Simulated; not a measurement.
All-electron atom: Si V in 1s1.5 2s2 2p6 3d0.5 (fractional occupations, a model configuration). Calculated with a radial shooting solver on a logarithmic mesh with Libxc functionals: scalar-relativistic Kohn-Sham, PBE, spin-polarised, spherical densities, point nucleus; open shells are filled with parallel spins first.

Unscreened Slater integrals over Kohn-Sham orbitals (hartree). They are taken over the spin-up orbitals. Empty in this configuration: 3s.

F0(3d,3d): 0.44477
F2(3d,3d): 0.22597
F4(3d,3d): 0.14537
F0(3d,2p): 0.58465
F2(3d,2p): 0.096501
G1(3d,2p): 0.061619
G3(3d,2p): 0.034654
F0(3d,2s): 0.58405
G2(3d,2s): 0.049984
F0(3d,1s): 0.59019
G2(3d,1s): 0.00029650
F0(3d,3s): 0.48303
G2(3d,3s): 0.22975
F0(2p,2p): 1.8223
F2(2p,2p): 0.84007
F0(2p,2s): 1.7238
G1(2p,2s): 1.0201
F0(2p,1s): 2.5564
G1(2p,1s): 0.36777
F0(2p,3s): 0.70590
G1(2p,3s): 0.060184
F0(2s,2s): 1.6588
F0(2s,1s): 2.3436
G0(2s,1s): 0.19198
F0(2s,3s): 0.69874
G0(2s,3s): 0.047908
F0(1s,1s): 8.5677
F0(1s,3s): 0.78094
G0(1s,3s): 0.024766
F0(3s,3s): 0.53481

Derived for the open shells (J is the average intra-shell exchange parameter used in DFT+U). 3d: Racah B = F2/49 - 5 F4/441 = 0.002964 hartree, C = 35 F4/441 = 0.01154 hartree, C/B = 3.89, F4/F2 = 0.643, J = (F2 + F4)/14 = 0.02652 hartree.

Timing: the run behind this took 0.1 s on one thread (processor not recorded).
